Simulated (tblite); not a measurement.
Compound: C5H6F2O2.
Structure used (GFN2-xTB), in Å, numbered top down from 1:
```
atom  x, y, z in Å
C1    -2.2848    0.2950    0.1709
C2    -0.8492    0.7021    0.1460
O3    -0.4301    1.7333   -0.3081
C4     0.1313   -0.3117    0.7628
F5    -0.5400   -1.4154    1.2302
C6     1.1693   -0.7563   -0.2533
O7     2.5305   -0.6444    0.0886
C8     2.0783    0.1940   -0.8931
F9     2.4987   -0.0804   -2.1471
H10   -2.4029   -0.6414   -0.3719
H11   -2.5941    0.1116    1.1985
H12   -2.9016    1.0689   -0.2758
H13    0.6323    0.1491    1.6249
H14    0.9043   -1.6598   -0.7960
H15    2.0535    1.2634   -0.7154
```

Method: GFN2-xTB as coded in tblite; computed harmonic values from a numerical Hessian at the method's own geometry, unscaled. This tight-binding method is rough: wavenumbers can miss measured ones by several per cent, in bad cases by 10 to 20. One conformer, not necessarily the lowest.

Harmonic wavenumbers (cm⁻¹): 32.6, 54.8, 113.5, 144.8, 219.1, 257.3, 307.8, 349.1, 418.0, 492.9, 521.7, 542.1, 592.2, 819.5, 911.7, 984.4, 992.3, 1002.8, 1009.6, 1034.6, 1071.1, 1099.1, 1112.7, 1161.6, 1176.0, 1230.7, 1240.3, 1276.7, 1360.1, 1431.5, 1432.8, 1454.4, 1782.3, 2914.8, 3019.7, 3022.7, 3032.9, 3047.9, 3068.7.

A = 2675, B = 1100, C = 877.3 MHz; mass 136.034 u (most abundant isotopes); point group C1, symmetry number 1.

Problem. What is the zero-point energy?

Solution. Half the sum of the wavenumbers: 22868 cm⁻¹ = 273.57 kJ/mol.

Problem. What is S at 400 K and 1 bar for an ideal gas of classical rigid rotors and harmonic oscillators?

Solution. Translation 176.24, rotation 125.89, vibration 149.20: S = 451.3 J/(mol K).

Problem. And Cp and H(400 K) − H(0)?

Solution. Cp = 175.59 J/(mol K), of which vibrations give 142.33 (their classical limit is 39 R = 324.3); H(400 K) − H(0) = 42.96 kJ/mol without the zero-point energy, 29.66 from vibrations.

Problem. Which modes carry the vibrational entropy at 400 K?

Solution. 32.6 cm⁻¹: 26.14; 54.8 cm⁻¹: 21.83; 113.5 cm⁻¹: 15.82; 144.8 cm⁻¹: 13.83; 219.1 cm⁻¹: 10.51; 257.3 cm⁻¹: 9.25 J/(mol K); the other 33 give 51.83 together.

Problem. Blend soft modes into free rotors: weight 1/[1 + (100 cm⁻¹/ν̃)⁴] for the oscillator and the rest for a rotor with moment μB/(μ + B), μ = h/(8π²ν), B = 10⁻⁴⁴ kg m². What vibrational entropy results?

Solution. 133.73 J/(mol K) in place of 149.20, which changes −T·S at 400 K by +6.19 kJ/mol.

Problem. What must be added to the electronic energy to get the Gibbs energy at 400 K and 1 bar?

Solution. ZPE + [H(400 K) − H(0)] − T·S = 273.57 + 42.96 − 180.53 = 136.00 kJ/mol.

Problem. How do the functions run with temperature in this model?

Solution. 
```csv
T (K),S (J/(mol K)),Cp (J/(mol K)),H − H(0) (kJ/mol),G − H(0) (kJ/mol),ln q(vib)
100,293.6,73.8,5.39,-23.96,2.03
200,355.4,108.1,14.52,-56.57,4.46
300,405.7,142.4,27.03,-94.69,6.77
500,493.6,203.8,61.98,-184.84,11.23
800,603.0,259.9,132.41,-349.95,17.50
1000,663.5,282.7,186.79,-476.74,21.34
```

q(vib) and H(0) count from the zero-point level.

Hindered rotation and anharmonicity are outside this model. Other conformers, if any are populated, would add a mixing term that is left out. The structure is chiral; the term R ln 2 for an equal mix with its mirror image is left out.

On an Arm Neoverse N1 with one thread, no GPU, on a shared host, this took 0.69 s wall. The figure is for the frequency step alone.
